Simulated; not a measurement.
Q: The mean radii <r> (bohr) of the occupied orbitals of an atom or ion are listed with their occupations. Calculated with a radial shooting solver on a logarithmic mesh with Libxc functionals: Dirac Kohn-Sham, B86b exchange with PBE correlation, spin-unpolarised, spherical densities, finite nucleus; Fermi nuclear charge, rms radius of each element as measured or else 0.836 A^(1/3) + 0.57 fm.

orbital  occ.      <r>
1s1/2       2  0.01344
2s1/2       2  0.05561
2p1/2       2  0.04494
2p3/2       4  0.05530
3s1/2       2   0.1448
3p1/2       2   0.1359
3p3/2       4   0.1545
3d3/2       4   0.1332
3d5/2       6   0.1387
4s1/2       2   0.3146
4p1/2       2   0.3126
4p3/2       4   0.3493
4d3/2       4   0.3456
4d5/2       6   0.3566
4f5/2       6   0.3448
4f7/2       8   0.3502
5s1/2       2   0.6539
5p1/2       2   0.6792
5p3/2       4   0.7582
5d3/2       4   0.8469
5d5/2       6   0.8748
6s1/2       2    1.442
6p1/2       2    1.612
6p3/2       4    1.852
5f5/2       4    1.389
7s1/2       1    3.716
6d3/2       1    2.852

Name the element and its charge. Open shells, if any, fill j = l - 1/2 first.

A: Z = 93, neptunium, charge +1: Np+ in [Rn] 5f4 6d1 7s1. The 1s radius gives Z: for a bare nucleus <r> = (2 gamma + 1)/(2Z) with gamma = sqrt(1 - (Z/c)^2), 0.01327 bohr for Z = 93, and screening makes it slightly larger (0.01344 here). The occupations add up to 92, and the charge is Z minus that.

Time and hardware: the run behind this needed 0.5 s of wall time on one thread of Intel Xeon Platinum 8259CL. The host was shared with other jobs, which can slow a run.
